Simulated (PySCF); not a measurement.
Fast rotation and ring inversion assumed for equivalent nuclei, no relativistic terms, a single conformation, no solvent. GFN2-xTB structure; NMR shieldings at PBE0/pcSseg-1/GIAO; PySCF.

Scale: ¹H (σref 31.72), ¹³C (σref 186.93) vs TMS (reference shieldings calculated alike). Shifts are as computed. Against solution values, carbons near 30 ppm lie about +3 ppm off and those near 130 ppm about +5 ppm. Of 1211 compounds with measured shifts, 218 miss one by over three times the rms of a fit or turn the order of signals round; such compounds aren't used in these exercises.

Q: Order these molecules by the shift of their most shielded carbon, lowest δ first.
A. CC#CC#Cc1cc(=O)c1=O
B. C=Cc1nnncc1F
C. C=C=CCC

A: A (7.3 ppm, propargylic methyl carbon), C (18.0 ppm, methyl carbon), B (130.9 ppm, alkene CH).

Q: Order these molecules by the shift of their most deshielded carbon-bound hydrogen, lowest δ first.
A. C=C=CCC
B. Cc1c([SiH3])[pH]c([SiH3])c1C
C. CC#CC#Cc1cc(=O)c1=O
D. CCn1nc(F)cc1[SiH3]

A: B (2.40 ppm, hydrogen on a methyl carbon on an unsaturated ring), A (5.26 ppm, hydrogen on a terminal carbon of a cumulated C=C=C unit), D (6.09 ppm, hydrogen on an aromatic CH), C (9.40 ppm, hydrogen on a unsaturated ring CH).

Q: How many ¹³C and ¹H signals does each give (equivalence by symmetry and fast rotation, but not about amide C–N or C=N bonds)? `C=C=CCC`, `C=Cc1nnncc1F`, `CC#CC#Cc1cc(=O)c1=O`, `Cc1c([SiH3])[pH]c([SiH3])c1C`, `CCn1nc(F)cc1[SiH3]`

A: C=C=CCC: 5 C, 4 H; C=Cc1nnncc1F: 5 C, 4 H; CC#CC#Cc1cc(=O)c1=O: 9 C, 2 H; Cc1c([SiH3])[pH]c([SiH3])c1C: 3 C, 3 H; CCn1nc(F)cc1[SiH3]: 5 C, 4 H.

Run times: 5 timed runs behind this (PBE0/pcSseg-1 NMR shielding; inputs of 13 to 22 atoms) took 7.6 s to 2.6 min of wall time each (median 45 s), on one thread of Arm Neoverse V1 (where recorded). Some hosts were shared, so the times are rough.
